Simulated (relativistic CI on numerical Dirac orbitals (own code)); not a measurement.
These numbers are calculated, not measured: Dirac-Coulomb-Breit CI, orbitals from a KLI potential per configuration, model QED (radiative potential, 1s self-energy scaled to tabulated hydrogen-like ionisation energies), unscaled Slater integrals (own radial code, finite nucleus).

Configuration list (outside the closed core 1s2): 2s2 2p2, 2s 2p3, 2p4, 2s2 2p 3s, 2p3 3s, 2s2 2p 3p, 2p3 3p, 2p3 3d, 2s2 2p 3d, 2s 2p2 3s, 2s 2p2 3p, 2s 2p2 3d, 2s2 2p 4s, 2s2 2p 4p, 2s2 2p 4d, 2s2 2p 4f, 2s2 3s2, 2s2 3s 3p, 2s2 3s 3d, 2s 2p2 4s, 2s2 2p 5s, 2s2 3p2, 2s2 2p 5p, 2s2 2p 5d, 2s 2p2 4p, 2s2 2p 5f, 2s2 2p 5g, 2s2 3p 3d, 2s 2p2 4d, 2s 2p2 4f, 2s 2p 3s2, 2s2 3d2, 2s 2p 3s 3p, 2s 2p 3s 3d, 2s 2p 3p2, 2s 2p 3p 3d. Levels of other configurations are missing.

At this charge energies of transitions that change n are usually good to better than 1 %, and those within a shell (Δn = 0) to a few per cent.

Outline of the computed level scheme of At LXXX. Lowest level of each configuration: 2s2 2p2 3P_0 at 0.0 eV; 2s 2p3 3P°_2 at 3100.1 eV; 2p4 3P_2 at 6354.2 eV; 2s2 2p 3s 3P°_0 at 14526.6 eV; 2s2 2p 3p 3D_1 at 14637.3 eV; 2s 2p2 3s 5P_1 at 14883.9 eV; 2s 2p2 3p 3P°_1 at 15005.8 eV; 2s2 2p 3d 3F°_2 at 15543.6 eV; 2s 2p2 3d 3D_1 at 15903.5 eV.

Some strong electric-dipole decays among the lowest 45 levels: 2s2 2p 3d 3D°_1 → 2s2 2p2 3P_0 (3.6e+15 s⁻¹); 2s 2p2 3d 3D_3 → 2s 2p3 3P°_2 (2.7e+15 s⁻¹); 2s2 2p 3d 3F°_3 → 2s2 2p2 1D_2 (2.7e+15 s⁻¹); 2s 2p2 3d 3D_2 → 2s 2p3 1P°_1 (2.4e+15 s⁻¹); 2s2 2p 3d 3P°_2 → 2s2 2p2 3P_1 (2.4e+15 s⁻¹); 2s 2p2 3p 3P°_1 → 2s2 2p2 3P_0 (9.9e+14 s⁻¹); 2s 2p2 3p 3D°_1 → 2s2 2p2 3P_0 (8.8e+14 s⁻¹); 2s2 2p 3s 3P°_0 → 2s2 2p2 3P_1 (4.9e+14 s⁻¹).

LS names give the leading component of a level, which can be under half, so a name can repeat, a term be missing and a line seem to break the LS rules.

Timing: the run behind this took 4.2 s (wall time) on one thread (processor not recorded).
